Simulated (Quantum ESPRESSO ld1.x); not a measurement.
Task: The mean radii <r> (bohr) of the occupied orbitals of an atom or ion are listed with their occupations. All-electron calculation, Dirac Kohn-Sham, PBEsol, spin-unpolarised, spherical densities, point nucleus. Program: ld1.x of Quantum ESPRESSO 7.5.

| orbital | occ. | <r> |
|---|---|---|
| 1s1/2 | 2 | 0.01197 |
| 2s1/2 | 2 | 0.04937 |
| 2p1/2 | 2 | 0.03949 |
| 2p3/2 | 4 | 0.05090 |
| 3s1/2 | 2 | 0.1292 |
| 3p1/2 | 2 | 0.1208 |
| 3p3/2 | 4 | 0.1412 |
| 3d3/2 | 4 | 0.1211 |
| 3d5/2 | 6 | 0.1270 |
| 4s1/2 | 2 | 0.2787 |
| 4p1/2 | 2 | 0.2758 |
| 4p3/2 | 4 | 0.3147 |
| 4d3/2 | 4 | 0.3082 |
| 4d5/2 | 6 | 0.3193 |
| 4f5/2 | 6 | 0.3017 |
| 4f7/2 | 8 | 0.3070 |
| 5s1/2 | 2 | 0.5637 |
| 5p1/2 | 2 | 0.5800 |
| 5p3/2 | 4 | 0.6574 |
| 5d3/2 | 4 | 0.7089 |
| 5d5/2 | 6 | 0.7328 |
| 6s1/2 | 2 | 1.118 |
| 6p1/2 | 0.666667 | 1.185 |
| 5f5/2 | 2.57143 | 0.8773 |
| 5f7/2 | 3.42857 | 0.8905 |
| 6p3/2 | 1.33333 | 1.322 |

Name the element and its charge. Open shells, if any, are shared by 2j + 1.

Result: Z = 100, fermium, charge +12: Fm12+ in [Hg] 5f6 6p2. The 1s radius gives Z: for a bare nucleus <r> = (2 gamma + 1)/(2Z) with gamma = sqrt(1 - (Z/c)^2), 0.01184 bohr for Z = 100, and screening makes it slightly larger (0.01197 here). The occupations add up to 88, and the charge is Z minus that.

Timing: the calculation behind this took 0.87 s of wall time on one thread (processor not recorded).
